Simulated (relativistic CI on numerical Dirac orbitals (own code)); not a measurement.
**Db XLIX: q coefficients and field-shift factors**

Calculated at this level of theory: Dirac-Coulomb-Breit CI, KLI orbitals optimised for each configuration, derivatives by finite differences, unscaled Slater integrals, QED left out (own radial code, finite nucleus).

Configuration list (outside the closed core [Ar] 3d10): 4s²4p⁶4d¹⁰4f¹¹, 4s²4p⁶4d⁹4f¹², 4s²4p⁶4d¹⁰4f¹⁰5s, 4s²4p⁶4d⁸4f¹³, 4s²4p⁶4d¹⁰4f⁹5s², 4s²4p⁵4d¹⁰4f¹², 4s²4p⁴4d¹⁰4f¹³, 4s4p⁶4d¹⁰4f¹². Levels of other configurations are missing.

With x = (α/α₀)² − 1 an excitation energy changes as ω = ω₀ + qx; K = 2q/ω₀ is the relative enhancement. Terms are leading LS components, so labels can repeat. The field-shift factor is F = δν/δ⟨r²⟩ for the transition from the lowest level.

Lowest level 4s²4p⁶4d¹⁰4f¹¹ ⁴I°15/2.

```
                 Level  ω₀ (cm⁻¹)  q (cm⁻¹)  F (GHz/fm²)
 4s²4p⁶4d¹⁰4f¹¹ ²G°9/2      43172     -1387         1.62
4s²4p⁶4d¹⁰4f¹¹ ²H°11/2      61680      2180         3.35
 4s²4p⁶4d¹⁰4f¹¹ ²P°3/2      70991       587         3.38
 4s²4p⁶4d¹⁰4f¹¹ ²D°5/2     126508      7360         7.45
 4s²4p⁶4d¹⁰4f¹¹ ²F°7/2     156465     12790         10.3
4s²4p⁶4d¹⁰4f¹¹ ⁴I°13/2     201869    198800           49
 4s²4p⁶4d¹⁰4f¹¹ ²H°9/2     243004    200100         51.1
4s²4p⁶4d¹⁰4f¹¹ ⁴G°11/2     254475    198200         51.5
 4s²4p⁶4d¹⁰4f¹¹ ⁴F°7/2     258415    199400         51.7
 4s²4p⁶4d¹⁰4f¹¹ ⁴S°3/2     265353    201800         52.4
4s²4p⁶4d¹⁰4f¹¹ ²K°15/2     266105    189700         50.6
 4s²4p⁶4d¹⁰4f¹¹ ⁴G°9/2     285793    202200         53.6
 4s²4p⁶4d¹⁰4f¹¹ ²D°5/2     292665    196500         52.8
 4s²4p⁶4d¹⁰4f¹¹ ²P°1/2     305308    201100         54.2
4s²4p⁶4d¹⁰4f¹¹ ²I°13/2     312438    195700         54.1
4s²4p⁶4d¹⁰4f¹¹ ²I°11/2     320382    192200         53.7
4s²4p⁶4d¹⁰4f¹¹ ²L°17/2     328607    189000         53.8
 4s²4p⁶4d¹⁰4f¹¹ ⁴D°3/2     329045    202500         55.9
 4s²4p⁶4d¹⁰4f¹¹ ⁴D°7/2     334090    206900         56.9
 4s²4p⁶4d¹⁰4f¹¹ ²F°5/2     334540    205100         56.6
 4s²4p⁶4d¹⁰4f¹¹ ²H°9/2     376002    204300         58.7
 4s²4p⁶4d¹⁰4f¹¹ ²G°7/2     422038    206700         61.4
4s²4p⁶4d¹⁰4f¹¹ ⁴I°11/2     427426    393900         98.4
```

At this charge energies of transitions that change n are usually good to better than 1 %, and those within a shell (Δn = 0) to a few per cent.

**Question.** Which transition from the lowest level has the largest |K|?

**Answer.** 4s²4p⁶4d¹⁰4f¹¹ ⁴I°13/2 at 201869 cm⁻¹, K = 1.97.
